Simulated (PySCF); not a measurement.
Members of one family of related compounds. Theory: TDDFT PBE0/def2-SVPD, vertical, gas phase, core orbitals frozen in the response (PySCF 2.14.0, density-fitted response routines). Geometries: PBE0-D3(BJ)/def2-SVP; one conformer of each isolated species. Triplets are in the Tamm–Dancoff approximation. 'Strongest' means the level of largest summed f among the lowest 10 singlets; it needn't be the same kind of state in each. Relativistic effects are left out although some hold elements past zinc.

Question: Rank by computed LUMO energy, lowest first.
A. `[CH3][Ga]1[CH2]CC[CH2]1`
B. `CC[O][Ga]1[CH2]CC[CH2]1`
C. `C=C[CH2][Ga]1[CH2]CC[CH2]1`
D. `[CH2]1[Ga]([CH2]CC1)[Br]`

Answer: D (-1.06 eV), C (-0.76 eV), A (-0.61 eV), B (-0.33 eV).

```tsv
SMILES	LUMO (eV)	strongest (eV)	T1 (eV)	f (S1)	first f ≥ 0.01 (nm)	HOMO (eV)	S1 mainly
[Br][Ga]1[CH2]CC[CH2]1	-1.06	7.15	4.30	0.000	223	-7.08	H→L (100%)
C=C[CH2][Ga]1[CH2]CC[CH2]1	-0.76	4.88	3.70	0.002	254	-6.59	H-1→L (95%)
[CH3][Ga]1[CH2]CC[CH2]1	-0.61	6.43	4.23	0.000	221	-6.63	H→L (100%)
CC[O][Ga]1[CH2]CC[CH2]1	-0.33	6.87	4.69	0.000	218	-6.78	H→L (99%)
```

H and L stand for HOMO and LUMO.

- `[Br][Ga]1[CH2]CC[CH2]1`: Löwdin shares by element: HOMO carbon 45% or more, bromine 17%, gallium 17% (atoms not listed hold the other 22%); LUMO gallium 49%, carbon 21% or more, bromine 19%.
- `C=C[CH2][Ga]1[CH2]CC[CH2]1`: Löwdin shares by element: HOMO carbon 65% or more, gallium 11% (atoms not listed hold the other 24%); LUMO gallium 41%, carbon 30% or more (atoms not listed hold the other 29%).
- `[CH3][Ga]1[CH2]CC[CH2]1`: Löwdin shares by element: HOMO carbon 56% or more, gallium 20% (atoms not listed hold the other 24%); LUMO gallium 51%, carbon 32% or more (atoms not listed hold the other 17%).
- `CC[O][Ga]1[CH2]CC[CH2]1`: Löwdin shares by element: HOMO carbon 48% or more, gallium 18%, oxygen 8% (atoms not listed hold the other 26%); LUMO gallium 47%, carbon 21% or more, oxygen 15% (atoms not listed hold the other 17%).

Time and hardware: 4 timed runs behind this (TDDFT PBE0/def2-SVPD; inputs of 14 to 21 atoms) needed 73 s to 8.9 min of wall time each, on one thread of Arm Neoverse N1 or Arm Neoverse V1 (where recorded). Some hosts were shared with other jobs.
